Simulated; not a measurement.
Consider the substitution at a C–C bond: `C/C=C\CCC` + `[CH3][Al]([OH])[F]` → `C[O][Al]([CH3])[F]` + `C/C=C\CC`.

Isolated molecules relaxed with PBE0-D4/def2-TZVP; ΔE leaves out vibrations. CCSD(T)/CBS adds triple-zeta CCSD(T) − MP2 to the extrapolated MP2 energy (def2 sets, frozen cores). Double bonds are as drawn, so ΔE can hold a change between cis and trans. Functionals use def2-TZVPP. B3LYP here is the variant with VWN-RPA as its local correlation; programs differ in this. HSE06 is defined as in plane-wave codes. Each species was taken in one conformer, which may not be the lowest.

`C/C=C\CCC`:

Z-matrix (Å, degrees):
```
C
C 1 1.491
H 1 1.090 2 112.9
H 1 1.095 2 110.6 3 -120.9
H 1 1.095 2 110.8 3 121.2
C 2 1.330 1 127.5 3 0.1
H 2 1.088 1 115.2 3 -180.0
C 6 1.493 2 127.9 1 0.5
H 6 1.089 2 117.2 1 179.2
C 8 1.530 6 112.6 2 113.5
H 8 1.096 6 108.7 2 -126.0
H 8 1.094 6 111.0 2 -9.3
C 10 1.519 8 113.0 6 -66.8
H 10 1.096 8 109.1 6 55.5
H 10 1.095 8 108.9 6 171.0
H 13 1.094 10 110.9 8 -60.8
H 13 1.092 10 111.4 8 179.2
H 13 1.093 10 111.1 8 58.7
```

`[CH3][Al]([OH])[F]`:

Cartesian coordinates in Å:
```
C -0.155 1.163 0.498
Al 0.323 -0.616 -0.080
O -0.610 -1.426 -1.231
F 1.650 -1.387 0.535
H -1.142 1.163 0.968
H -0.211 1.845 -0.355
H 0.563 1.566 1.213
H -0.416 -2.307 -1.548
```

`C[O][Al]([CH3])[F]`:

Z-matrix (Å, degrees):
```
C
O 1 1.398
H 1 1.096 2 112.5
H 1 1.095 2 110.0 3 120.6
H 1 1.095 2 110.0 3 -120.7
Al 2 1.678 1 136.4 3 -0.1
F 6 1.654 2 117.9 1 0.1
C 6 1.930 2 121.5 1 -179.9
H 8 1.093 6 111.0 2 -121.9
H 8 1.094 6 110.9 2 119.6
H 8 1.091 6 111.5 2 -1.1
```

`C/C=C\CC`:

```xyz
15

C    -1.213    1.810   -0.021
C    -1.261    0.509    0.705
C    -0.570   -0.597    0.436
C     0.437   -0.809   -0.646
C     1.815   -1.150   -0.089
H    -2.195    2.060   -0.436
H    -0.948    2.624    0.662
H    -0.494    1.813   -0.841
H    -1.947    0.475    1.548
H    -0.734   -1.457    1.084
H     0.507    0.070   -1.291
H     0.099   -1.633   -1.286
H     1.772   -2.037    0.550
H     2.528   -1.351   -0.892
H     2.205   -0.328    0.516
```

```json
{"level": "LDA (SPW92)", "ΔE (kJ/mol)": "61.6", "difference from CCSD(T)/CBS": "-2.5"}
{"level": "PBE-D4", "ΔE (kJ/mol)": "57.4", "difference from CCSD(T)/CBS": "-6.7"}
{"level": "revPBE-D4", "ΔE (kJ/mol)": "59.1", "difference from CCSD(T)/CBS": "-5.0"}
{"level": "BLYP-D4", "ΔE (kJ/mol)": "51.6", "difference from CCSD(T)/CBS": "-12.5"}
{"level": "r2SCAN-D4", "ΔE (kJ/mol)": "58.2", "difference from CCSD(T)/CBS": "-5.9"}
{"level": "B97M-V", "ΔE (kJ/mol)": "57.8", "difference from CCSD(T)/CBS": "-6.3"}
{"level": "PBE0-D4", "ΔE (kJ/mol)": "59.2", "difference from CCSD(T)/CBS": "-4.9"}
{"level": "B3LYP-D4", "ΔE (kJ/mol)": "53.1", "difference from CCSD(T)/CBS": "-11.0"}
{"level": "r2SCANh-D4", "ΔE (kJ/mol)": "58.9", "difference from CCSD(T)/CBS": "-5.2"}
{"level": "r2SCAN0-D4", "ΔE (kJ/mol)": "59.7", "difference from CCSD(T)/CBS": "-4.4"}
{"level": "HSE06-D4", "ΔE (kJ/mol)": "58.9", "difference from CCSD(T)/CBS": "-5.2"}
{"level": "CAM-B3LYP-D4", "ΔE (kJ/mol)": "53.5", "difference from CCSD(T)/CBS": "-10.6"}
{"level": "ωB97X-V", "ΔE (kJ/mol)": "56.5", "difference from CCSD(T)/CBS": "-7.6"}
{"level": "ωB97M-V", "ΔE (kJ/mol)": "59.7", "difference from CCSD(T)/CBS": "-4.4"}
{"level": "B2PLYP", "ΔE (kJ/mol)": "54.6", "difference from CCSD(T)/CBS": "-9.5"}
{"level": "PBE-QIDH", "ΔE (kJ/mol)": "61.9", "difference from CCSD(T)/CBS": "-2.2"}
{"level": "PBE", "ΔE (kJ/mol)": "53.9", "difference from CCSD(T)/CBS": "-10.2"}
{"level": "revPBE", "ΔE (kJ/mol)": "50.1", "difference from CCSD(T)/CBS": "-14.0"}
{"level": "BLYP", "ΔE (kJ/mol)": "44.6", "difference from CCSD(T)/CBS": "-19.5"}
{"level": "r2SCAN", "ΔE (kJ/mol)": "57.0", "difference from CCSD(T)/CBS": "-7.1"}
{"level": "PBE0", "ΔE (kJ/mol)": "56.0", "difference from CCSD(T)/CBS": "-8.1"}
{"level": "B3LYP", "ΔE (kJ/mol)": "47.8", "difference from CCSD(T)/CBS": "-16.3"}
{"level": "r2SCANh", "ΔE (kJ/mol)": "57.6", "difference from CCSD(T)/CBS": "-6.5"}
{"level": "r2SCAN0", "ΔE (kJ/mol)": "58.4", "difference from CCSD(T)/CBS": "-5.7"}
{"level": "HSE06", "ΔE (kJ/mol)": "55.9", "difference from CCSD(T)/CBS": "-8.2"}
{"level": "BHLYP", "ΔE (kJ/mol)": "49.5", "difference from CCSD(T)/CBS": "-14.6"}
{"level": "CAM-B3LYP", "ΔE (kJ/mol)": "50.3", "difference from CCSD(T)/CBS": "-13.8"}
{"level": "LC-ωPBE", "ΔE (kJ/mol)": "56.9", "difference from CCSD(T)/CBS": "-7.2"}
{"level": "RPA@PBE/def2-TZVPP", "ΔE (kJ/mol)": "56.2", "difference from CCSD(T)/CBS": "-7.9"}
{"level": "HF/def2-SVP", "ΔE (kJ/mol)": "36.1", "difference from CCSD(T)/CBS": "-28.0"}
{"level": "MP2/def2-SVP", "ΔE (kJ/mol)": "59.2", "difference from CCSD(T)/CBS": "-4.9"}
{"level": "CCSD(T)/def2-SVP", "ΔE (kJ/mol)": "52.0", "difference from CCSD(T)/CBS": "-12.1"}
{"level": "HF/def2-TZVPP", "ΔE (kJ/mol)": "43.9", "difference from CCSD(T)/CBS": "-20.2"}
{"level": "SCS-MP2/def2-TZVPP", "ΔE (kJ/mol)": "61.1", "difference from CCSD(T)/CBS": "-3.0"}
{"level": "CCSD/def2-TZVPP", "ΔE (kJ/mol)": "59.8", "difference from CCSD(T)/CBS": "-4.3"}
{"level": "CCSD(T)/def2-TZVPP", "ΔE (kJ/mol)": "61.5", "difference from CCSD(T)/CBS": "-2.6"}
{"level": "MP2/def2-QZVPP", "ΔE (kJ/mol)": "69.6", "difference from CCSD(T)/CBS": "5.5"}
{"level": "SCS-MP2/def2-QZVPP", "ΔE (kJ/mol)": "62.5", "difference from CCSD(T)/CBS": "-1.6"}
{"level": "HF/CBS(def2)", "ΔE (kJ/mol)": "43.5", "difference from CCSD(T)/CBS": "-20.6"}
{"level": "CCSD/CBS(def2)", "ΔE (kJ/mol)": "62.4", "difference from CCSD(T)/CBS": "-1.7"}
{"level": "CCSD(T)/CBS", "ΔE (kJ/mol)": "64.1", "difference from CCSD(T)/CBS": "0"}
```

Largest T1 diagnostic among the species: 0.012.

In def2-TZVPP, CCSD(T) changes the Hartree–Fock value by +17.7 kJ/mol (the triples alone add +1.7 kJ/mol) and MP2 changes it by +24.4 kJ/mol. From BLYP to BHLYP (50 % exact exchange), in def2-TZVPP and without D4, ΔE moves by +4.9 kJ/mol.

CCSD(T)/CBS has its own doubt, a few kJ/mol and more with outer-core shells, so smaller differences from it don't rank the levels.

Wall-clock times of runs on species here (8 to 18 atoms): HSE06-D4/def2-TZVPP single point, 1.9 s on 2 threads; PBE-D4/def2-TZVPP single point (4 runs), 1.6 to 3.6 s each on 2 to 4 threads, plus one NVIDIA H100 GPU for one of the runs; r2SCAN0-D4/def2-TZVPP single point (4 runs), 2.9 to 4.9 s each on 2 to 4 threads, plus one NVIDIA H100 GPU for one of the runs; B3LYP-D4/def2-TZVPP single point (4 runs), 2.3 to 6 s each on 2 to 4 threads, plus one NVIDIA H100 GPU for one of the runs; wB97M-V/def2-TZVPP single point (4 runs), 6 to 12 s each on 2 to 4 threads, plus one NVIDIA H100 GPU for one of the runs; PBE0-D4/def2-TZVP vibrational analysis (3 runs), 60 s to 4.2 min each on 2 to 4 threads. They ran on various AMD EPYC, Arm Neoverse and Intel Xeon processors (where recorded). Some hosts and some GPUs were shared, so the times are rough. The program was a development build.
